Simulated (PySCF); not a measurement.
Two-component Hartree-Fock for Am⁷⁶⁺ (americium, charge +76)

Start: [Ar] 3d1; 3d3/2 filled at m_j = +3/2. Calculated with PySCF 2.14 in an uncontracted even-tempered set (15 s from 30 bohr⁻², ratio 2.8; 13 p from 39 bohr⁻², ratio 2.8; 8 d from 39 bohr⁻², ratio 2.8; 3 f from 120 bohr⁻², ratio 3): generalised Hartree-Fock with the X2C-1e Hamiltonian and a Gaussian nucleus; one run each with spin-orbit coupling (SO) switched off, then screened by Boettger's factors.

```
spinor shell  electrons  ε, spin-free (eV)  ε, screened SO (eV)  weight of nominal j (screened SO)  rms radius, screened SO (bohr)
       1s1/2          2          -132419.9            -132324.4                              1.000                          0.0145
       2s1/2          2           -30419.5             -30388.5                              1.000                          0.0584
       2p1/2          2           -26207.8             -29594.1                              1.000                          0.0488
       2p3/2          4           -26207.8             -25028.6                              1.000                          0.0584
       3s1/2          2           -11850.0             -11840.4                              1.000                           0.144
       3p1/2          2           -10630.7             -11527.2                              1.000                           0.136
       3p3/2          4           -10630.7             -10308.1                              1.000                           0.153
       3d3/2          1            -9819.0              -9967.3                              1.000                           0.129
```

```json
{"quantity": "E (hartree)", "spin-free": "-23299.38909", "screened SO": "-23406.27754"}
{"quantity": "M_J", "spin-free": "3/2", "screened SO": "3/2"}
{"quantity": "⟨J²⟩", "spin-free": "3.994", "screened SO": "3.750"}
{"quantity": "⟨L²⟩", "spin-free": "6.000", "screened SO": "6.185"}
{"quantity": "⟨S²⟩", "spin-free": "0.750", "screened SO": "0.935"}
```

Each row is a mean over spinors that exchange with the open shell spreads.

Breit and QED terms are absent; they matter most for the inner s and p1/2 levels.

Densities and radii are taken from the X2C orbitals without a picture-change correction, which distorts them close to the nucleus.

Without spin-orbit coupling the j labels of p, d and f shells carry no meaning; the spin-free column gives the mean over the occupied spinors of each nl shell, and its ⟨J²⟩ belongs to a mixture of degenerate components.
